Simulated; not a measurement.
Cu(CNMe)Cl (C₂H₃ClCuN). The state is a singlet with charge 0. Geometry r2SCAN-D4/def2-SVP, basis def2-TZVP.

Cartesian coordinates in Å:
```
Cu 1.191 -1.970 -1.329
C 0.390 -0.646 -0.436
N -0.136 0.225 0.151
C -0.766 1.268 0.855
H -0.186 1.520 1.756
H -1.779 0.961 1.158
H -0.841 2.162 0.217
Cl 2.127 -3.519 -2.373
```

| run | HOMO (eV) | LUMO (eV) |
| --- | --- | --- |
| A | -7.16 | -1.15 |
| B | -6.97 | -1.25 |
| C | -8.29 | -0.16 |
| D | -6.56 | -1.62 |
| E | -5.75 | -2.14 |
| F | -9.68 | 1.02 |

LC-ωPBE has ω = 0.4 bohr⁻¹. HSE06 is defined as in plane-wave codes, on full-range PBE exchange.

Q: The runs used CAM-B3LYP, HSE06, LC-ωPBE, PBE, PBE0, r2SCAN0. Estimate which is which.

A: A r2SCAN0 (25 % exact exchange); B PBE0 (25 % exact exchange); C CAM-B3LYP (range-separated); D HSE06 (range-separated); E PBE (0 % exact exchange); F LC-ωPBE (range-separated). Exact exchange lowers occupied and raises empty levels; among semilocal functionals meta-GGAs tend to open the gap a little, and such runs are hard to tell apart. The gap grows from 3.61 eV (PBE) to 10.69 eV (LC-ωPBE).

Run times: 6 timed runs behind this (inputs of 8 atoms) took 2.5 to 5.5 s of wall time each (median 3.1 s), on 4 threads of Arm Neoverse V1. Among them: LC-wPBE/def2-TZVP single point, 2.5 s. The hosts were shared, so the times are rough. The program was a development build.
